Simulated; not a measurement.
The numbers below are computed, except where a source is named.
Species: Ga13+. Configuration: [Ne] 3s2 3p5 4f1 (not the ground configuration). Code: a radial shooting solver on a logarithmic mesh with Libxc functionals. Model: Dirac Kohn-Sham, BLYP, spin-unpolarised, spherical densities, point nucleus; open shells are shared between the two j in proportion to 2j + 1.

Normalised radial functions P(r) = r R(r) (large component), r in bohr:

r	3s1/2	3p3/2
0.006275	0.2578	0.0148
0.00914	0.3375	0.0299
0.01321	0.4190	0.0583
0.01908	0.4825	0.1105
0.02757	0.4878	0.2014
0.03983	0.3762	0.3459
0.05801	0.0849	0.5493
0.08382	-0.3581	0.7546
0.1211	-0.7724	0.8293
0.175	-0.7848	0.5614
0.2528	-0.1011	-0.1642
0.3653	0.9745	-1.0644
0.532	1.5096	-1.4635
0.7686	1.0261	-1.0149
1.111	0.3174	-0.3445
1.605	0.0360	-0.0460
2.318	0.0010	-0.0017
3.377	0.0000	0.0000

3s1/2: eigenvalue -519.20 eV, 2 radial nodes at r = 0.0628, 0.262 bohr, <r> = 0.574 bohr, 90 % of the charge inside 0.838 bohr. 3p3/2: eigenvalue -466.73 eV, 1 radial node at r = 0.236 bohr, <r> = 0.571 bohr, 90 % of the charge inside 0.851 bohr.

Time and hardware: the calculation behind this took 0.11 s (wall time) on one thread (processor not recorded).
